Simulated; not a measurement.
Results of a calculation; reference values are marked as such.
C II, 5 electrons, occupied as [He] 2p1 3s2 (not the ground configuration). Code: a radial shooting solver on a logarithmic mesh with Libxc functionals. Model: non-relativistic Kohn-Sham, LDA (Slater exchange, Perdew-Wang correlation), spin-unpolarised, spherical densities, point nucleus.

Local quantities along the radius. ELF = 1/(1 + alpha^2) is the electron localisation function; alpha = (tau - tau_W)/tau_unif compares the Pauli kinetic energy density with that of the uniform gas.

r (bohr)	ELF	alpha
0.01489	1.000	0.001471
0.01878	1.000	0.001566
0.02368	1.000	0.001696
0.02986	1.000	0.001876
0.03736	1.000	0.002120
0.04712	1.000	0.002489
0.05942	1.000	0.003049
0.07494	1.000	0.003942
0.0945	1.000	0.005459
0.1182	1.000	0.008110
0.1491	1.000	0.01358
0.188	0.999	0.02593
0.2371	0.997	0.05802
0.2991	0.976	0.1554
0.3771	0.805	0.4927
0.4718	0.291	1.563
0.595	0.072	3.578
0.7504	0.078	3.438
0.9464	0.187	2.088
1.193	0.186	2.090
1.505	0.032	5.459
1.883	0.005	14.73
2.375	0.054	4.175
2.995	0.834	0.4456
3.777	0.996	0.06438
4.763	1.000	0.01328
6.007	1.000	0.003558
7.515	1.000	0.001186
9.477	1.000	0.0004214

On this mesh the ELF has minima near r = 0.67, 1.9 bohr, which separate the shells, and maxima near 1.1 (0.22).

Cost: the run behind this took 0.04 s on one thread (processor not recorded).
